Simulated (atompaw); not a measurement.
# PBE PAW (atompaw) dataset for plutonium (Pu), scalar-relativistic all-electron reference.

- Element: plutonium (Pu)
- Generator: atompaw 4.2.0.5
- Type: PAW
- Functional: PBE
- Relativity: scalar-relativistic
- Frozen core: [Rn]
- Valence charge: 8
- Reference configuration: 5f6 6d0 7s0 7p0 (charge +2)
- Partial waves: 7s (bound, empty): rc 3.00 bohr; 7s channel at -0.75 Ry: rc 3.00 bohr; 7p (bound, empty): rc 3.00 bohr; 7p channel at 3.3 Ry: rc 3.00 bohr; 6d (bound, empty): rc 3.00 bohr; 6d channel at 1.75 Ry: rc 3.00 bohr; 5f (bound): rc 2.00 bohr; 5f channel at 0.35 Ry: rc 3.00 bohr
- Local potential: bessel scheme, radius 2.25 bohr
- Core correction: smooth core density matched at 1.60 bohr
- Augmentation charge: sinc compensation charge, radius 2.20 bohr; PAW radius 3.00 bohr; waves and projectors: custom rrkj gramschmidtortho

Poles of the logarithmic derivatives, all-electron (AE) and pseudo (PS). s: poles at 1.4 (AE) and -2.4, 1.4, 4.8 (PS) Ry. p: poles at -2.4, 3.2 (AE) and -1.6, 3.2 (PS) Ry. d: poles at -0.0 (AE) and -0.1, 1.7 (PS) Ry. f: poles at -1.0, 3.0 (AE) and -1.0, 3.1 (PS) Ry. Test radius 3.01 bohr.

* Cutoffs needed: 35 Ry and 55 Ry (the cutoffs (Ry, on a coarse ladder) from which the occupation-weighted sum of valence levels, in a spherical-Bessel basis at the reference potential, stays within 10 and 1 mRy of its value at 400 Ry)
* Ghost test: ghost states, extra bound levels that the all-electron valence spectrum of the same l lacks: s at -32.3 eV, p at -23.5 eV; a true bound ghost makes a file unfit for plane-wave use (spherical-Bessel basis up to 400 Ry, 20 bohr box)
* Lowest eigenvalue of the overlap operator: 0.00 (p channel)
* Overlap eigenvalues printed by atompaw (projector basis): 2.79e-06, 1.03, 1.31, 1.71, 5.01, 80.2, 380, 5.47e+06
* Share of each valence orbital outside the PAW sphere: 7s 66 %, 7p 88 %, 6d 36 %, 5f 3 %

The atompaw run behind this took 24 s of wall time on one thread (processor not recorded).
